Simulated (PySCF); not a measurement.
Al2(mu-H)2(Cl)4 (Al2Cl4H2), SMILES [Cl][AlH][Cl].[Cl][AlH][Cl] (of the two monomers; the molecule is their bridged dimer), neutral, multiplicity 1.

Geometry optimised at PBE-D3(BJ)/def2-SVP. The isomer is the one that the SMILES or the coordinates give; other isomers of the formula were not compared.

Method: PySCF with PBE-D3(BJ)/def2-SVP.

Frequencies are harmonic and unscaled.

Estimate the vibrational spectrum. (The exact figures need the calculation; the answer reports its results.)


| mode | ν (cm⁻¹) | IR (km/mol) | moving atoms (share of kinetic energy) |
|---|---|---|---|
| 1 | 41 | 1.1 | Cl 94 % |
| 2 | 49 | 0.0 | Cl 100 % |
| 3 | 98 | 0.0 | Cl 99 % |
| 4 | 113 | 0.0 | Cl 75 %, Al 25 % |
| 5 | 144 | 28.6 | Cl 66 %, Al 33 % |
| 6 | 154 | 23.4 | Al 68 %, Cl 28 % |
| 7 | 160 | 0.0 | Al 88 %, Cl 11 % |
| 8 | 283 | 0.0 | Cl 76 %, Al 24 % |
| 9 | 450 | 118.5 | Cl 62 %, Al 37 % |
| 10 | 551 | 0.0 | Al 74 %, Cl 25 % |
| 11 | 613 | 132.4 | Al 58 %, Cl 33 %, H 9 % |
| 12 | 619 | 0.0 | Al 68 %, Cl 32 % |
| 13 | 619 | 0.0 | H 99 % |
| 14 | 816 | 304.9 | H 89 %, Al 10 % |
| 15 | 1293 | 0.0 | H 99 % |
| 16 | 1344 | 208.8 | H 95 % |
| 17 | 1448 | 1169.4 | H 97 % |
| 18 | 1532 | 0.0 | H 99 % |
